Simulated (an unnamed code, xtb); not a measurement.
C4H2F2S: 4 structures ranked

4 gas-phase structures of C4H2F2S, from a drawn sample of its isomers (lower ones may exist). Each was relaxed with GFN2-xTB:

A. `Fc1ccc(F)s1`, a singlet
B. `Fc1ccsc1F`, a singlet
C. `Fc1csc(F)c1`, a singlet
D. `Fc1cscc1F`, a singlet

**Question.** Estimate their order in r2SCAN-D4/def2-SVP energy at these geometries, lowest first.

**Answer.** Calculated order at r2SCAN-D4/def2-SVP: D (0.0), C (0.5), B (4.5), A (4.5) kcal/mol. Less than 1 kcal/mol parts D and C; B and A, so the order within those pairs means little.

Energies above the lowest of each column, in kcal/mol; the last columns are at PBE0-D3(BJ)/def2-SVP geometries:

```
structure  GFN2-xTB  HF/STO-3G  r2SCAN-D4/def2-SVP  PBE0-D3(BJ)/def2-SVP  CCSD(T)/def2-SVP + ΔMP2/def2-TZVPP
        D       0.8        2.4                 0.0                   0.0                                 0.0
        C       0.0        0.0                 0.5                   0.7                                 1.3
        B       3.2        2.8                 4.5                   4.6                                 4.6
        A       2.1        0.1                 4.5                   4.8                                 5.5
```

CCSD(T)/def2-SVP + ΔMP2/def2-TZVPP puts D lowest; GFN2-xTB picks C, HF/STO-3G picks C. ΔMP2 is the change of the MP2 energy from the smaller to the larger basis.

Over these structures GFN2-xTB departs from r2SCAN-D4/def2-SVP by 1.0 kcal/mol on average once a common shift is removed. The r2SCAN-D4/def2-SVP energy: about 1.5 s on a shared host (unnamed code).

Hardware for the timed runs behind this: 2 threads of Intel Xeon Platinum 8375C (Ice Lake). The machines were shared, and the unnamed code was a development build.
